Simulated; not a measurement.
Mo4+, 38 electrons, occupied as [Kr] 4d2 (the NIST ground configuration). Method: scalar-relativistic Kohn-Sham, BLYP, spin-polarised, spherical densities, finite nucleus; open shells are filled with parallel spins first (spin-orbit coupling, left out, can overturn this in heavy ions); Fermi nuclear charge, rms radius 4.4091 fm; computed with a radial shooting solver on a logarithmic mesh with Libxc functionals.

Normalised radial functions P(r) = r R(r), r in bohr:

r	3d up	4s down	4p down
0.002031	0.0000	0.0661	0.0018
0.002327	0.0000	0.0743	0.0023
0.002666	0.0000	0.0832	0.0029
0.00303	0.0001	0.0925	0.0037
0.003472	0.0001	0.1032	0.0047
0.003977	0.0001	0.1148	0.0060
0.004521	0.0002	0.1265	0.0075
0.005179	0.0003	0.1397	0.0096
0.005886	0.0004	0.1526	0.0120
0.006744	0.0005	0.1668	0.0153
0.007726	0.0008	0.1812	0.0195
0.008781	0.0011	0.1944	0.0243
0.01006	0.0016	0.2077	0.0308
0.01153	0.0024	0.2195	0.0387
0.0131	0.0034	0.2285	0.0480
0.01501	0.0050	0.2346	0.0599
0.01706	0.0070	0.2362	0.0735
0.01954	0.0102	0.2321	0.0908
0.02239	0.0146	0.2205	0.1113
0.02545	0.0205	0.2012	0.1337
0.02916	0.0292	0.1706	0.1608
0.03314	0.0406	0.1313	0.1893
0.03796	0.0571	0.0777	0.2222
0.04349	0.0796	0.0125	0.2564
0.04943	0.1080	-0.0580	0.2882
0.05664	0.1478	-0.1393	0.3190
0.06489	0.1999	-0.2218	0.3431
0.07375	0.2625	-0.2937	0.3555
0.08449	0.3458	-0.3550	0.3530
0.09603	0.4415	-0.3887	0.3310
0.11	0.5625	-0.3888	0.2823
0.126	0.7025	-0.3433	0.2043
0.1433	0.8486	-0.2545	0.1041
0.1641	1.0132	-0.1137	-0.0268
0.188	1.1781	0.0639	-0.1736
0.2137	1.3221	0.2458	-0.3126
0.2448	1.4496	0.4262	-0.4419
0.2783	1.5322	0.5535	-0.5263
0.3188	1.5673	0.6116	-0.5556
0.3653	1.5400	0.5662	-0.5068
0.4151	1.4559	0.4210	-0.3836
0.4756	1.3108	0.1693	-0.1771
0.5406	1.1338	-0.1307	0.0705
0.6193	0.9213	-0.4704	0.3593
0.7096	0.7047	-0.7775	0.6360
0.8064	0.5156	-0.9921	0.8501
0.9239	0.3446	-1.1091	0.9982
1.059	0.2123	-1.1017	1.0469
1.203	0.1236	-0.9953	1.0024
1.378	0.0629	-0.8117	0.8776
1.567	0.0300	-0.6124	0.7151
1.795	0.0120	-0.4115	0.5280
2.056	0.0042	-0.2485	0.3553
2.337	0.0013	-0.1390	0.2234
2.677	0.0003	-0.0662	0.1225
3.068	0.0001	-0.0272	0.0592
3.486	0.0000	-0.0101	0.0261
3.994	0.0000	-0.0029	0.0093
4.54	0.0000	-0.0008	0.0030
5.201	0.0000	-0.0001	0.0007

3d up: eigenvalue -269.83 eV, 0 radial nodes, <r> = 0.415 bohr, 90 % of the charge inside 0.664 bohr. 4s down: eigenvalue -110.22 eV, 3 radial nodes at r = 0.0445, 0.179, 0.512 bohr, <r> = 1.08 bohr, 90 % of the charge inside 1.57 bohr. 4p down: eigenvalue -83.503 eV, 2 radial nodes at r = 0.160, 0.522 bohr, <r> = 1.19 bohr, 90 % of the charge inside 1.75 bohr.

The run behind this took 0.17 s (wall time) on one thread (processor not recorded).
